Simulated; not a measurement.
Values are calculated unless marked as measured or tabulated.
Cm XIII, 84 electrons, occupied as [Hg] 5f2 6p2 (the NIST ground configuration).

Code: a radial shooting solver on a logarithmic mesh with Libxc functionals. Model: non-relativistic Kohn-Sham, LB94 model potential, spin-polarised, spherical densities, point nucleus; open shells are filled with parallel spins first (spin-orbit coupling, left out, can overturn this in heavy ions); relativity is left out, which matters for an element this heavy.

Energy parts (eV):
part                   energy
kinetic             772842.08
electron-nucleus  -1814822.48
Hartree             282804.66
(The LB94 potential has no energy functional, so no total or exchange-correlation energy is given.)

Orbitals (lengths in bohr, moments of r in powers of bohr):
1s up: occ. 1; eigenvalue (eV) -110205.5; <1/r> 95.48
1s down: occ. 1; eigenvalue (eV) -110205.5; <1/r> 95.48
2s up: occ. 1; eigenvalue (eV) -19477.68; <1/r> 22.69
2s down: occ. 1; eigenvalue (eV) -19477.63; <1/r> 22.69
2p up: occ. 3; eigenvalue (eV) -18887.81; <1/r> 22.75
2p down: occ. 3; eigenvalue (eV) -18887.69; <1/r> 22.75
3s up: occ. 1; eigenvalue (eV) -5149.122; <1/r> 8.969
3s down: occ. 1; eigenvalue (eV) -5148.808; <1/r> 8.970
3p up: occ. 3; eigenvalue (eV) -4855.693; <1/r> 8.942
3p down: occ. 3; eigenvalue (eV) -4855.402; <1/r> 8.943
3d up: occ. 5; eigenvalue (eV) -4305.230; <1/r> 8.901
3d down: occ. 5; eigenvalue (eV) -4305.046; <1/r> 8.901
4s up: occ. 1; eigenvalue (eV) -1491.978; <1/r> 4.088
4s down: occ. 1; eigenvalue (eV) -1491.803; <1/r> 4.087
4p up: occ. 3; eigenvalue (eV) -1353.871; <1/r> 4.019
4p down: occ. 3; eigenvalue (eV) -1353.684; <1/r> 4.017
4d up: occ. 5; eigenvalue (eV) -1095.428; <1/r> 3.881
4d down: occ. 5; eigenvalue (eV) -1095.210; <1/r> 3.880
4f up: occ. 7; eigenvalue (eV) -736.1592; <1/r> 3.670
4f down: occ. 7; eigenvalue (eV) -735.8521; <1/r> 3.669
5s up: occ. 1; eigenvalue (eV) -487.3567; <1/r> 1.957
5s down: occ. 1; eigenvalue (eV) -486.8271; <1/r> 1.958
5p up: occ. 3; eigenvalue (eV) -431.6346; <1/r> 1.876
5p down: occ. 3; eigenvalue (eV) -431.1209; <1/r> 1.876
5d up: occ. 5; eigenvalue (eV) -332.4925; <1/r> 1.703
5d down: occ. 5; eigenvalue (eV) -332.0341; <1/r> 1.702
6s up: occ. 1; eigenvalue (eV) -214.8077; <1/r> 0.9907
6s down: occ. 1; eigenvalue (eV) -213.9387; <1/r> 0.9982
5f up: occ. 2; eigenvalue (eV) -212.0972; <1/r> 1.386
5f down: occ. 0; eigenvalue (eV) -211.6819; <1/r> 1.388
6p up: occ. 2; eigenvalue (eV) -193.8670; <1/r> 0.9347
6p down: occ. 0; eigenvalue (eV) -192.7791; <1/r> 0.9424
6d up: occ. 0; eigenvalue (eV) -158.1219; <1/r> 0.8270
6d down: occ. 0; eigenvalue (eV) -156.6614; <1/r> 0.8328
7s up: occ. 0; eigenvalue (eV) -124.2522; <1/r> 0.6022
7s down: occ. 0; eigenvalue (eV) -123.1639; <1/r> 0.5974

The highest occupied level is 6p up at -193.87 eV. The configuration is held as typed, so some empty levels lie below it. The density falls to 0.001 e/bohr^3 at r = 2.62 bohr. Spin moment in Bohr magnetons: 4.

Run time: the calculation behind this took 0.34 s (wall time) on one thread (processor not recorded).
